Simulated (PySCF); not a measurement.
## Eu(HCS2)3 at several levels of theory

Computed with PySCF 2.14.0 (density fitting, no spin-orbit coupling) at the geometry relaxed with r2SCAN:

```xyz
13
Eu(HCS2)3 (singlet in the valence; each metal's 4f electrons, 6 of them, lie in its core potential, out of spins and levels)
Eu    0.0000    0.0000    0.0000
S     2.3799   -0.5840    1.4210
S     2.3799    0.5840   -1.4210
C     3.1022    0.0000    0.0000
H     4.2059    0.0000    0.0000
S    -0.6842    2.3531    1.4209
S    -1.6957    1.7691   -1.4210
C    -1.5511    2.6866    0.0000
H    -2.1029    3.6424    0.0000
S    -1.6957   -1.7690    1.4210
S    -0.6842   -2.3531   -1.4209
C    -1.5511   -2.6866    0.0000
H    -2.1030   -3.6424    0.0000
```

```json
{"level": "r2SCAN", "basis": "Eu lcecp-1-SVP with ECP52, S def2-SVP, C def2-SVP, H def2-SVP", "state": "singlet", "HOMO (eV)": "-6.71", "gap (eV)": "3.01", "charge on Eu1 (e)": "1.16", "population of f-type functions on Eu1 (polarisation alone where 4f lies in the core)": "0.04", "dipole about the centre of mass (D)": "0.00", "largest force component (eV/Å)": "0.19"}
{"level": "TPSS", "basis": "the same", "state": "singlet", "HOMO (eV)": "-6.54", "gap (eV)": "2.89", "charge on Eu1 (e)": "1.11", "population of f-type functions on Eu1 (polarisation alone where 4f lies in the core)": "0.04", "dipole about the centre of mass (D)": "0.00", "largest force component (eV/Å)": "0.28"}
{"level": "BP86", "basis": "the same", "state": "singlet", "HOMO (eV)": "-6.45", "gap (eV)": "2.68", "charge on Eu1 (e)": "0.91", "population of f-type functions on Eu1 (polarisation alone where 4f lies in the core)": "0.04", "dipole about the centre of mass (D)": "0.00", "largest force component (eV/Å)": "0.26"}
{"level": "wB97X", "basis": "the same", "state": "singlet", "HOMO (eV)": "-9.66", "gap (eV)": "8.72", "charge on Eu1 (e)": "1.07", "population of f-type functions on Eu1 (polarisation alone where 4f lies in the core)": "0.05", "dipole about the centre of mass (D)": "0.00", "largest force component (eV/Å)": "0.59"}
```

In the lcecp rows the 4f levels are missing from HOMO and gap, and the state counts the valence alone.

Charges are Mulliken's, which hang on the basis. The relaxation used the grid (50, 194), these runs (75, 302) or, all-electron (x2c bases, spin-free X2C Hamiltonian), (99, 590).

(1) What does PBE with Eu lcecp-1-SVP with ECP52, S def2-SVP, C def2-SVP, H def2-SVP give here?

No frequency check is given that shows the relaxed geometry to be a minimum. An lcecp potential fixes the number of 4f electrons, so in runs with it no electron can move into or out of that shell.

Results:

(1) state singlet, HOMO (eV) -6.36, gap (eV) 2.68, charge on Eu1 (e) 0.92, population of f-type functions on Eu1 (polarisation alone where 4f lies in the core) 0.04, dipole about the centre of mass (D) 0.00, largest force component (eV/Å) 0.24. Time: 41 s on 4 threads of Arm Neoverse V1, with other jobs on the host, from an already converged density.
